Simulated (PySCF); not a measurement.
## Cost of response and excited-state runs on `CN(C=O)[SiH2]CC#N`, C₄H₈N₂OSi

Molfile (atoms numbered from 1):
```
C4H8N2OSi
     RDKit          3D

 16 15  0  0  0  0  0  0  0  0999 V2000
    1.1854   -0.2001    1.9790 C   0  0  0  0  0  0  0  0  0  0  0  0
    0.9442   -0.1818    0.5376 N   0  0  0  0  0  0  0  0  0  0  0  0
    1.9233    0.2038   -0.3379 C   0  0  0  0  0  0  0  0  0  0  0  0
    1.7641    0.2363   -1.5436 O   0  0  0  0  0  0  0  0  0  0  0  0
   -0.5941   -0.7087   -0.2134 Si  0  0  0  0  0  4  0  0  0  0  0  0
   -1.3893    0.7201   -1.2002 C   0  0  0  0  0  0  0  0  0  0  0  0
   -2.7184    0.3692   -1.6795 C   0  0  0  0  0  0  0  0  0  0  0  0
   -3.7731    0.0467   -2.0384 N   0  0  0  0  0  0  0  0  0  0  0  0
    1.0932   -1.2193    2.3956 H   0  0  0  0  0  0  0  0  0  0  0  0
    0.4789    0.4574    2.5165 H   0  0  0  0  0  0  0  0  0  0  0  0
    2.2080    0.1598    2.1858 H   0  0  0  0  0  0  0  0  0  0  0  0
    2.8892    0.4900    0.1465 H   0  0  0  0  0  0  0  0  0  0  0  0
   -1.4647   -1.0594    0.9458 H   0  0  0  0  0  0  0  0  0  0  0  0
   -0.3855   -1.8906   -1.0924 H   0  0  0  0  0  0  0  0  0  0  0  0
   -1.4462    1.6199   -0.5607 H   0  0  0  0  0  0  0  0  0  0  0  0
   -0.7215    0.9555   -2.0472 H   0  0  0  0  0  0  0  0  0  0  0  0
  1  2  1  0
  2  3  1  0
  3  4  2  0
  2  5  1  0
  5  6  1  0
  6  7  1  0
  7  8  3  0
  1  9  1  0
  1 10  1  0
  1 11  1  0
  3 12  1  0
  5 13  1  0
  5 14  1  0
  6 15  1  0
  6 16  1  0
M  END
```

PySCF with density fitting, on 1 thread of an Arm Neoverse V1, shared host. Command: `OMP_NUM_THREADS=1 python excited_run.py task.json out`

(1) How long does each of these runs take, and how much memory?
- excited-state relaxation, B3LYP/def2-SV(P); state S1; TDA; grid level 1; writes grids
- excited-state relaxation, B3LYP/def2-SV(P); state T1; UKS; grid level 1

Results:

(1) 
| run | level | basis functions | wall time | peak memory (GiB) |
| --- | --- | --- | --- | --- |
| excited-state relaxation | B3LYP/def2-SV(P) | 132 | 4.7 min | 0.95 |
| excited-state relaxation | B3LYP/def2-SV(P) | 132 | 4.3 min | 0.66 |

Times from a shared host are rough.
